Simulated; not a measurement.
Values are calculated unless marked as measured or tabulated.
Species: Po V. Configuration: [Xe] 4f14 5d9 6s2 5f1 (not the ground configuration). Level of theory: Dirac Kohn-Sham, OLYP, spin-unpolarised, spherical densities, finite nucleus; open shells fill j = l - 1/2 first; Fermi nuclear charge, rms radius 5.5628 fm (a radial shooting solver on a logarithmic mesh with Libxc functionals).

Normalised radial functions P(r) = r R(r) (large component), r in bohr:

```
   r/bohr * 5d5/2, o 5f5/2, + 5f7/2 (the largest magnitude, 1.07, reaches the edge; | marks zero, & curves that meet)
 0.003162                             &
 0.003681                             &
 0.004285                             &
 0.004988                             &
 0.005807                             &
 0.006761                             &
 0.007871                             &
 0.009163                             &
  0.01067                             &
  0.01242                             &
  0.01446                             &
  0.01683                             &*
  0.01959                             &*
  0.02281                             &*
  0.02655                             & *
  0.03091                             & *
  0.03599                             &  *
  0.04189                             &   *
  0.04877                             &    *
  0.05678                             &     *
   0.0661                             |&      *
  0.07633                             |&       *
  0.08887                             |&        *
   0.1035                             | &       *
   0.1204                             | &      *
   0.1402                             |  &  *
   0.1632                             |  *&
     0.19                           * |    &
   0.2212                      *      |    +o
   0.2575                  *          |     &
   0.2998               *             |     &
    0.349               *             |    &
   0.4063                   *         |   &
    0.473                          *  | &
   0.5507                             &    *
   0.6411                          &  |             *
   0.7463                       &     |                    *
   0.8688                    &        |                         *
    1.011                 o+          |                          *
    1.177               o+            |                        *
    1.371              &              |                    *
    1.596             &               |               *
    1.843            o+               |          *
    2.146             &               |      *
    2.498              &              |   *
    2.908                &            | *
    3.385                  &          |*
    3.941                     &       *
    4.588                       &     *
    5.341                          &  *
    6.218                           & *
    7.238                            &*
    8.426                             &
```

5d5/2: eigenvalue -77.693 eV, 2 radial nodes at r = 0.179, 0.505 bohr, <r> = 1.15 bohr, 90 % of the charge inside 1.70 bohr. 5f5/2: eigenvalue -22.665 eV, 1 radial node at r = 0.547 bohr, <r> = 2.36 bohr, 90 % of the charge inside 3.76 bohr. 5f7/2 (empty): eigenvalue -22.494 eV, 1 radial node at r = 0.555 bohr, <r> = 2.39 bohr, 90 % of the charge inside 3.80 bohr.

The calculation behind this took 0.19 s on one thread (processor not recorded).
